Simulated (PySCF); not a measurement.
C₃H₆AlCl₂N, singlet, geometry from GFN2-xTB (such geometries of metal compounds can be far from the true shape), atoms displaced at random by about 0.03 Å a coordinate; PySCF with DF-TPSS/STO-3G, gradient.

Here is a job for PySCF.
```python
from pyscf import gto, scf, dft

mol = gto.Mole()
mol.atom = '''
    Al    0.367923   -0.799786   -0.151126
    Cl    1.608363    0.399214   -1.375053
    Cl    0.826040   -0.683091    1.866776
    C    -0.370935   -2.453805   -0.894894
    H    -0.847781   -2.288105   -1.841974
    H    -1.149092   -2.810211   -0.243872
    H     0.371504   -3.256051   -0.962602
    C    -2.485361    2.673470    0.307847
    C    -1.745425    1.442948    0.066410
    N    -1.219416    0.477593   -0.132741
    H    -3.586769    2.523384    0.039184
    H    -2.077972    3.437142   -0.369700
    H    -2.381402    3.013729    1.332887
'''
mol.basis = 'sto-3g'
mol.charge = 0
mol.spin = 0
mol.verbose = 3
mol.build()

mf = dft.RKS(mol)
mf.xc = 'tpss'
mf = mf.density_fit(auxbasis='def2-universal-jkfit')
mf.kernel()
g = mf.nuc_grad_method()
g.auxbasis_response = False
grad = g.kernel()
```

What the program printed (banner, timings and long lists left out):

```
converged SCF energy = -1320.729499921
--------------- DFRKS gradients ---------------
         x                y                z
0 Al     0.0140772918     0.0136445395     0.0260611043
1 Cl     0.0010766483     0.0008780467    -0.0009807905
2 Cl    -0.0025872986    -0.0003923609    -0.0140899559
3 C    -0.0227675094    -0.0243419526    -0.0233736744
4 H     0.0035284751    -0.0014727019     0.0245140903
5 H     0.0155850367     0.0090843998    -0.0158974571
6 H    -0.0028129742     0.0022405967     0.0058597913
7 C     0.0366791820    -0.0104522740     0.0231527150
8 C     0.1120686811    -0.1875390168    -0.0423538563
9 N    -0.1293688245     0.2131720205     0.0404058417
10 H    -0.0218046661    -0.0017545808    -0.0082418711
11 H    -0.0025451091    -0.0091944844     0.0044779342
12 H    -0.0012150801    -0.0032818113    -0.0194585184
----------------------------------------------
```
